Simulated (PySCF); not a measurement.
H$_{6}$PSi$_{2}$ (SMILES [SiH3][P][SiH3]), doublet, geometry from GFN2-xTB; B3LYP/6-31G*, IEF-PCM(water) (PySCF).

A correct input:

The PySCF input:
```python
from pyscf import gto, scf, dft, solvent

mol = gto.M(
    atom='''
Si    1.715417   -0.013107    0.404503
P    -0.010346   -0.326102   -0.964475
Si   -1.707361    0.267032    0.346502
H     2.914521   -0.384097   -0.342563
H     1.801809    1.387874    0.824024
H     1.594028   -0.849224    1.601304
H    -1.776538   -0.591395    1.531629
H    -2.923014    0.116402   -0.449166
H    -1.568398    1.657024    0.787832
''',
    basis='6-31g*',
    charge=0,
    spin=1,
    verbose=4,
)

mf = dft.UKS(mol)
mf.xc = 'b3lyp'
mf = mf.PCM()
mf.with_solvent.method = 'IEF-PCM'
mf.with_solvent.eps = 78.3553
mf.kernel()
```

It converges to -923.91145 Eh.

Edit:
```diff
 mf.with_solvent.method = 'IEF-PCM'
-mf.with_solvent.eps = 78.3553
+mf.with_solvent.eps = 1.78
 mf.kernel()
```

**Question.** What does the program do after this edit?

**Answer.** The optical dielectric constant of water was typed for the static one. The run ends without an error, but with the wrong result: -923.91027 Eh against -923.91145 Eh for the correct input (0.74 kcal/mol).

Edit:
```diff
 mf.with_solvent.method = 'IEF-PCM'
-mf.with_solvent.eps = 78.3553
+mf.with_solvent.eps = 'water'
 mf.kernel()
```

**Question.** What happens when this is run?

**Answer.** Eps was given the solvent's name. The program stops before any SCF cycle: `TypeError: unsupported operand type(s) for -: 'str' and 'float'`.
